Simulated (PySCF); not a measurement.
Someone meant to run B3LYP/aug-cc-pVDZ, TDA (PySCF) on F (SMILES [F-]), charge -1, singlet (in this run its highest filled SCF level lies above zero, so its values depend strongly on the basis, on diffuse functions most of all).

Here is a job for PySCF.
```python
from pyscf import gto, scf, dft, tdscf

mol = gto.Mole()
mol.atom = '''
    F     0.000000    0.000000    0.000000
'''
mol.basis = 'sto-3g'
mol.charge = -1
mol.spin = 0
mol.verbose = 4
mol.build()

mf = dft.RKS(mol)
mf.xc = 'b3lyp'
mf.kernel()
td = mf.TDA()
td.nstates = 5
td.kernel()
td.analyze()
```

What the program printed (banner, timings and long lists left out):

```
diis_start_cycle = 1
diis_space = 8
diis_damp = 0
SCF conv_tol = 1e-09
SCF conv_tol_grad = None
SCF max_cycles = 50
direct_scf = True
direct_scf_tol = 1e-13
XC library pyscf.dft.libxc version 7.1.2
    S. Lehtola, C. Steigemann, M. J. T. Oliveira, and M. A. L. Marques,  SoftwareX 7, 1–5 (2018)
XC functionals = b3lyp
    P. J. Stephens, F. J. Devlin, C. F. Chabalowski, and M. J. Frisch,  J. Phys. Chem. 98, 11623 (1994)
radial grids:
    Treutler-Ahlrichs [JCP 102, 346 (1995); DOI:10.1063/1.469408] (M4) radial grids

becke partition: Becke, JCP 88, 2547 (1988); DOI:10.1063/1.454033
pruning grids: <function nwchem_prune>
grids dens level: 3
symmetrized grids: False
atomic radii adjust function: <function treutler_atomic_radii_adjust>
small_rho_cutoff = 0
Set gradient conv threshold to 3.16228e-05
Initial guess from minao.
tot grids = 14264
init E= -98.102004062873
cycle= 1 E= -97.9378860483777  delta_E= 0.164  |g|=    0  |ddm|= 0.681
cycle= 2 E= -97.9378860483777  delta_E=    0  |g|=    0  |ddm|= 1.95e-15
Extra cycle  E= -97.9378860483777  delta_E= 2.84e-14  |g|=    0  |ddm|= 2.26e-15
converged SCF energy = -97.9378860483777

******** <class 'pyscf.tdscf.rks.TDA'> for <class 'pyscf.dft.rks.RKS'> ********
nstates = 5 singlet
deg_eia_thresh = 1.000e-03
wfnsym = None
conv_tol = 1e-05
eigh lindep = 1e-12
eigh level_shift = 0
eigh max_cycle = 100

Traceback (most recent call last):
  File "input.py", line 18, in <module>
    td.kernel()
  File "site-packages/pyscf/tdscf/rhf.py", line 1032, in kernel
  File "site-packages/pyscf/tdscf/rhf.py", line 988, in get_init_guess
IndexError: index -1 is out of bounds for axis 0 with size 0
```

**Question.** Find the mistake and give the fix.

**Answer.** A minimal basis was used for excited states. STO-3G gives F⁻ only 5 orbitals and its 10 electrons fill them all, so there is no empty orbital to excite into. That is why the run stops with an error: `IndexError: index -1 is out of bounds for axis 0 with size 0`. Mend: aug-cc-pVDZ.
```diff
 '''
-mol.basis = 'sto-3g'
+mol.basis = 'aug-cc-pvdz'
 mol.charge = -1
```
The mended run converges to -99.87037 Eh.
